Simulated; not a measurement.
The thorium ion Th30+, 60 electrons, occupied as [Kr] 4d10 4f14 (the NIST ground configuration). Method: scalar-relativistic Kohn-Sham, LB94 model potential, spin-polarised, spherical densities, finite nucleus; Fermi nuclear charge, rms radius 5.7848 fm; computed with a radial shooting solver on a logarithmic mesh with Libxc functionals.

Normalised radial functions P(r) = r R(r), r in bohr:

r	4s
0.0005558	0.1852
0.0006267	0.2014
0.0007065	0.2188
0.000803	0.2385
0.0009054	0.2583
0.001021	0.2793
0.001151	0.3014
0.001308	0.3262
0.001475	0.3504
0.001663	0.3754
0.001875	0.4010
0.002131	0.4286
0.002403	0.4542
0.002709	0.4792
0.003055	0.5028
0.003472	0.5255
0.003914	0.5435
0.004413	0.5572
0.004976	0.5651
0.005656	0.5655
0.006377	0.5566
0.00719	0.5366
0.008106	0.5038
0.00914	0.4562
0.01039	0.3873
0.01171	0.3042
0.01321	0.2027
0.01489	0.0832
0.01692	-0.0621
0.01908	-0.2111
0.02151	-0.3665
0.02426	-0.5197
0.02757	-0.6681
0.03108	-0.7788
0.03505	-0.8464
0.03951	-0.8552
0.04491	-0.7842
0.05063	-0.6326
0.05709	-0.3978
0.06437	-0.0903
0.07316	0.2899
0.08249	0.6536
0.093	0.9716
0.1049	1.1863
0.1182	1.2439
0.1344	1.0905
0.1515	0.7372
0.1708	0.2118
0.1926	-0.4170
0.2189	-1.0930
0.2468	-1.6229
0.2783	-1.9667
0.3138	-2.0814
0.3566	-1.9593
0.4021	-1.6708
0.4533	-1.2935
0.5111	-0.9072
0.5809	-0.5537
0.655	-0.3100
0.7385	-0.1532
0.8327	-0.0659
0.9464	-0.0226
1.067	-0.0069
1.203	-0.0017

4s: eigenvalue -2115.5 eV, 3 radial nodes at r = 0.0160, 0.0664, 0.178 bohr, <r> = 0.329 bohr, 90 % of the charge inside 0.470 bohr.

Run time: the calculation behind this took 0.23 s on one thread (processor not recorded).
